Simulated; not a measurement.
CClF, singlet, geometry from GFN2-xTB.

Here is a job for the program.
Input:
```yaml
crystal:
  periodic: [false, false, false]
  atoms:
    - {symbol: F, position_ang: [-1.46348443, -0.30712072, 0.00275987]}
    - {symbol: C, position_ang: [-0.53985773, 0.63598266, 0.02854521]}
    - {symbol: Cl, position_ang: [0.96532390, -0.06187114, -0.01153588]}
basis:
  gaussian:
    orbitals: 6-31G*
magnetization: {spin_polarized: false}
correlation: {method: ccsd_t}
```

Question: What does this run give for the number of basis functions, MP2 correlation energy?

Answer: 
```
Item                            Value
-------------------------  ----------
number of basis functions          49
MP2 correlation energy     -0.4129 Eh
```
